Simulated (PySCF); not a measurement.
NMR parameters of CoCp(AsH3)2

CoCp(AsH3)2, C5H11As2Co, point group C1.

Geometry:
```tsv
atom	x (Å)	y (Å)	z (Å)
Co1	-0.004	0.001	-0.087
C2	1.119	0.438	1.562
C3	0.763	-0.960	1.582
C4	-0.643	-1.044	1.595
C5	-1.153	0.303	1.568
C6	-0.064	1.220	1.616
H7	2.139	0.825	1.566
H8	1.463	-1.794	1.590
H9	-1.241	-1.953	1.613
H10	-2.210	0.572	1.578
H11	-0.129	2.305	1.662
As12	1.622	0.004	-1.581
H13	2.778	-0.987	-1.491
H14	2.528	1.216	-1.792
H15	1.341	-0.216	-3.059
As16	-1.643	0.014	-1.565
H17	-1.379	-0.189	-3.049
H18	-2.557	1.224	-1.750
H19	-2.794	-0.983	-1.473
```

GIAO calculations in PySCF 2.14 on the PBE0-D3(BJ)/def2-SVP structure: isolated species, non-relativistic, equivalent atoms averaged; basis pcSseg-1 (pcSseg-2 on Co).

(1) Give the isotropic shieldings (ppm) with B3LYP, PBE, PBE0.

(2) And the chemical shifts, against references computed in the same way?

(3) Which part of the shielding of As12/As16 depends on the functional?

Answers

(1) 
```csv
atoms,environment,B3LYP,PBE,PBE0
As12/As16,"arsenic bonded to Co, 3 H",1422,1475,1460
Co1,"Co bonded to 5 C, 2 As",-4791,-2843,-5277
C2/C3/C4/C5/C6,"carbon bonded to 2 C, Co, H",98.9,99.5,105.6
H7/H8/H9/H10/H11,"hydrogen on a carbon bonded to 2 C, Co",27.39,27.09,27.25
H13/H14/H15/H17/H18/H19,hydrogen on an arsenic bonded to Co,27.45,26.54,27.44
HOMO–LUMO gap (eV),–,3.50,1.41,4.08
```

(2) 
```
                  atoms  nucleus, reference  B3LYP   PBE  PBE0
              As12/As16          75As, AsH3    442   396   451
         C2/C3/C4/C5/C6            13C, TMS   80.3  80.6  78.8
       H7/H8/H9/H10/H11             1H, TMS   4.00  4.11  4.02
H13/H14/H15/H17/H18/H19             1H, TMS   3.93  4.65  3.83
```

(3) Diamagnetic: B3LYP 2876, PBE 2876, PBE0 2876 ppm; paramagnetic: B3LYP -1454, PBE -1401, PBE0 -1416 ppm. The diamagnetic part, set mainly by inner electrons, hardly moves; the paramagnetic part goes with low-lying magnetically allowed excitations and carries the spread.

Relativistic effects, spin–orbit coupling among them, are left out; they matter for As and for the light atoms bonded to it. The averaged C atoms aren't alike in the static structure (σ from 92 to 107 ppm); the average presumes fast exchange among these sites.

Wall-clock times with 19 atoms in the input: PBE0/pcSseg-1 Co:pcSseg-2 NMR shielding, 53 s; B3LYP/pcSseg-1 Co:pcSseg-2 NMR shielding, 65 s; PBE/pcSseg-1 Co:pcSseg-2 NMR shielding, 1.7 min. They ran on 2 threads of AMD EPYC 9R45. The times give a sense of scale, and aren't a controlled comparison. The hosts were shared, so the times are rough.
